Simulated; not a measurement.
Results of a calculation; reference values are marked as such.
Ds I, configuration [Rn] 5f14 6d7 7s1 7p2 (a chosen configuration; the ground configuration is not known).

Code: a radial shooting solver on a logarithmic mesh with Libxc functionals. Model: scalar-relativistic Kohn-Sham, exchange-only r2SCAN, spin-polarised, spherical densities, finite nucleus; open shells are filled with parallel spins first (spin-orbit coupling, left out, can overturn this in heavy ions); meta-GGA in the generalised Kohn-Sham scheme; Fermi nuclear charge, rms radius 6.05 fm (estimated from 0.836 A^(1/3) + 0.57 fm).

Energy parts (hartree):
part                    energy
total              -44672.4556
kinetic             58218.8705
electron-nucleus  -118232.1939
Hartree             15992.1006
exchange             -651.2328

Orbitals (lengths in bohr, moments of r in powers of bohr; <r^-3> diverges for s and p1/2; r(max) is where P^2 peaks):
orbital  occ.  eigenvalue (hartree)      <r^2>  <r^-3>    r(max)       <r^4>
1s up       1             -6729.174  0.0001500       -  0.005533   6.992e-08
1s down     1             -6729.173  0.0001500       -  0.005533   6.992e-08
2s up       1             -1359.291   0.002184       -   0.03554   8.616e-06
2s down     1             -1359.285   0.002184       -   0.03554   8.616e-06
2p up       3             -1034.591   0.002233  106500   0.03264  0.00001010
2p down     3             -1034.585   0.002233  106500   0.03264  0.00001010
3s up       1             -363.1391    0.01417       -    0.1026   0.0003056
3s down     1             -363.1377    0.01417       -    0.1026   0.0003056
3p up       3             -276.0703    0.01679   27850    0.1105   0.0004422
3p down     3             -276.0688    0.01679   27850    0.1105   0.0004422
3d up       5             -220.9517    0.01432    2504   0.09155   0.0003559
3d down     5             -220.9481    0.01432    2504   0.09155   0.0003559
4s up       1             -102.9562    0.06340       -    0.2274    0.005723
4s down     1             -102.9514    0.06340       -    0.2274    0.005723
4p up       3             -74.70152    0.07934    8030    0.2528    0.009099
4p down     3             -74.69791    0.07934    8030    0.2528    0.009098
4d up       5             -53.61626    0.08570   679.7    0.2556     0.01112
4d down     5             -53.61152    0.08570   679.7    0.2556     0.01111
4f up       7             -33.76503    0.07808   158.8    0.2162     0.01029
4f down     7             -33.76016    0.07807   158.8    0.2163     0.01029
5s up       1             -26.22788     0.2487       -    0.4558     0.08571
5s down     1             -26.21456     0.2487       -    0.4558     0.08575
5p up       3             -16.96308     0.3303    2222    0.5191      0.1535
5p down     3             -16.95203     0.3303    2221    0.5192      0.1535
5d up       5              -9.34224     0.4270   165.9    0.5713      0.2683
5d down     5              -9.33163     0.4266   165.9    0.5714      0.2675
5f up       7              -2.32622     0.6626   27.23    0.6387      0.7596
5f down     7              -2.30614     0.6547   27.41    0.6383      0.7321
6s up       1              -4.66472      1.074       -    0.9150       1.631
6s down     1              -4.62432      1.061       -    0.9131       1.584
6p up       3              -2.25374      1.702   414.1     1.112       4.259
6p down     3              -2.17020      1.654   429.2     1.105       3.973
6d up       5              -0.44663      3.823   16.91     1.468       25.82
6d down     2              -0.30440      3.636   18.33     1.438       23.47
7s up       1              -0.48419      7.008       -     2.153       75.84
7s down     0              -0.29566      7.171       -     2.141       81.93
7p up       2              -0.12090      16.62   33.72     3.119       460.8

The highest occupied level is 7p up at -3.290 eV. The configuration is held as typed, so some empty levels lie below it. The spin density at the nucleus is 1395 e/bohr^3 (1s 4, 2s -9, 3s 10, 4s 15, 5s 3, 6s -170, 7s 1543).

The run behind this took 0.35 s of wall time on one thread (processor not recorded).
